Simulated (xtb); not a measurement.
C$_{4}$H$_{12}$GaN$_{2}$ (SMILES C[N](C)[Ga][N](C)C), doublet, from a rough starting geometry (GFN-xTB shapes and energies of metal compounds can be far from the true ones) (the spin is typed, not shown lowest); xtb with GFN2-xTB.

Input for xtb:
```
$ xtb mol.xyz --gfn 2 --uhf 1 --opt vtight --json

# file mol.xyz
19

Ga     1.33416338     0.12866751     0.68618384
N     -0.12900143     1.54648778     0.49413701
C     -0.67110267     1.80888669    -0.82174720
C     -0.12556708     2.66606301     1.27605766
H     -1.70375885     2.12013375    -0.82360327
H     -0.08840819     2.59231224    -1.39099839
H     -0.64015037     0.84956454    -1.35580804
H      0.43914585     3.52594492     0.80038829
H     -1.08749118     3.07390951     1.51069330
H      0.37384936     2.48999281     2.18684736
N      0.44556175    -1.44844786    -0.24505284
C     -0.70496102    -2.15033697     0.44840037
C      1.26899017    -2.35321148    -0.97706432
H     -1.39831335    -2.49097695    -0.36417537
H     -0.38844599    -2.99134495     1.02499806
H     -1.27815823    -1.38981881     1.00314411
H      1.63105224    -3.31364388    -0.38725599
H      0.69995331    -2.84323121    -1.86627106
H      2.06976556    -1.89740058    -1.33399244
```

The log (banner, timings and long lists left out):

```
   ID    Z sym.   atoms
    1   31 Ga     1
    2    7 N      2, 11
    3    6 C      3, 4, 12, 13
    4    1 H      5-10, 14-19

           -------------------------------------------------
          |                Calculation Setup                |
           -------------------------------------------------

           -------------------------------------------------
          |                 G F N 2 - x T B                 |
           -------------------------------------------------

          ...................................................
          :                      SETUP                      :
          :.................................................:
          :  # basis functions                  46          :
          :  # atomic orbitals                  45          :
          :  # shells                           27          :
          :  # electrons                        41          :
          :  max. iterations                   250          :
          :  Hamiltonian                  GFN2-xTB          :
          :  restarted?                      false          :
          :  GBSA solvation                  false          :
          :  PC potential                    false          :
          :  electronic temp.          300.0000000     K    :
          :  accuracy                    1.0000000          :
          :  -> integral cutoff          0.2500000E+02      :
          :  -> integral neglect         0.1000000E-07      :
          :  -> SCF convergence          0.1000000E-05 Eh   :
          :  -> wf. convergence          0.1000000E-03 e    :
          :  Broyden damping             0.4000000          :
          :  net charge                          0          :
          :  unpaired electrons                  1          :
          ...................................................

 iter      E             dE          RMSdq      gap      omega  full diag
   1    -21.8682924 -0.218683E+02  0.528E+00    3.87       0.0  T
   2    -21.9066428 -0.383503E-01  0.240E+00    4.67       1.0  T
   3    -21.8333136  0.733291E-01  0.273E+00    4.09       1.0  T
   4    -21.9315141 -0.982005E-01  0.110E+00    4.66       1.0  T
   5    -21.9243950  0.711903E-02  0.746E-01    4.51       1.0  T
   6    -21.9288260 -0.443100E-02  0.497E-01    4.56       1.0  T
   7    -21.9322187 -0.339269E-02  0.200E-01    4.59       1.0  T
   8    -21.9322857 -0.670010E-04  0.934E-02    4.59       1.0  T
[...]
 * total energy  :   -21.6982781 Eh     change       -0.4168955E-05 Eh
 * total energy  :   -21.6982810 Eh     change       -0.2953185E-05 Eh
 * total energy  :   -21.6982839 Eh     change       -0.2857520E-05 Eh
 * total energy  :   -21.6982859 Eh     change       -0.2027560E-05 Eh
 * total energy  :   -21.6982871 Eh     change       -0.1221023E-05 Eh
 * total energy  :   -21.6982880 Eh     change       -0.8355751E-06 Eh
 * total energy  :   -21.6982886 Eh     change       -0.6220278E-06 Eh
 * total energy  :   -21.6982888 Eh     change       -0.2165352E-06 Eh
 * total energy  :   -21.6982890 Eh     change       -0.1591863E-06 Eh
 * total energy  :   -21.6982891 Eh     change       -0.1468040E-06 Eh
 * total energy  :   -21.6982892 Eh     change       -0.1196768E-06 Eh
 * total energy  :   -21.6982893 Eh     change       -0.7213744E-07 Eh
   *** GEOMETRY OPTIMIZATION CONVERGED AFTER 28 ITERATIONS ***
         :: total energy             -21.698289297090 Eh    ::
[...]
 ---------------------------------------------------------------------------
     1  31 Ga   1.927 --    11 N    0.822     2 N    0.821
     2   7 N    3.194 --     4 C    1.047     3 C    1.044     1 Ga   0.821
                            11 N    0.189
     3   6 C    3.992 --     2 N    1.044     7 H    0.968     6 H    0.964
                             5 H    0.959
     4   6 C    3.993 --     2 N    1.047    10 H    0.967     8 H    0.963
                             9 H    0.960
     5   1 H    0.997 --     3 C    0.959
     6   1 H    0.999 --     3 C    0.964
     7   1 H    0.997 --     3 C    0.968
     8   1 H    0.997 --     4 C    0.963
     9   1 H    0.996 --     4 C    0.960
    10   1 H    0.998 --     4 C    0.967
    11   7 N    3.195 --    13 C    1.047    12 C    1.044     1 Ga   0.822
                             2 N    0.189
    12   6 C    3.992 --    11 N    1.044    16 H    0.968    15 H    0.964
                            14 H    0.959
    13   6 C    3.993 --    11 N    1.047    19 H    0.967    17 H    0.963
                            18 H    0.960
    14   1 H    0.997 --    12 C    0.959
    15   1 H    0.999 --    12 C    0.964
    16   1 H    0.997 --    12 C    0.968
    17   1 H    0.997 --    13 C    0.963
    18   1 H    0.996 --    13 C    0.960
    19   1 H    0.998 --    13 C    0.967
 ---------------------------------------------------------------------------

Topologies differ in total number of bonds
Writing topology from bond orders to xtbtopo.mol

molecular dipole:
                 x           y           z       tot (Debye)
 q only:        0.135       0.016       0.050
   full:        0.096       0.012       0.036       0.262
molecular quadrupole (traceless):
                xx          xy          yy          xz          yz          zz
 q only:        0.609      -0.252       0.316       0.535       0.811      -0.925
  q+dip:       -0.746      -0.604       3.585       0.827       0.321      -2.839
   full:       -1.356      -0.550       3.046       0.104       0.067      -1.691

optimized geometry written to: xtbopt.xyz

           -------------------------------------------------
          | TOTAL ENERGY              -21.698289297090 Eh   |
          | GRADIENT NORM               0.000055769225 Eh/α |
          | HOMO-LUMO GAP               4.625932176223 eV   |
           -------------------------------------------------

normal termination of xtb
```
